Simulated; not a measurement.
The gradient vanishes at this geometry of GeF4.

```xyz
5

F      1.2915    -1.0920    -0.0926
Ge     0.0000     0.0000     0.0000
F      0.5991     1.5843    -0.0028
F     -1.0218    -0.2196    -1.3328
F     -0.8687    -0.2727     1.4282
```
Charge 0, spin multiplicity 1.

### Question
Is this stationary point a minimum or a saddle point for r2SCAN/def2-TZVP, unrestricted? Give the evidence from the Hessian.

### Answer
Minimum. Harmonic wavenumbers (cm⁻¹): 196, 196, 264, 264, 264, 723, 793, 793, 793. No other multiplicity that converged ends lower. At this point <S²> = 0.00.
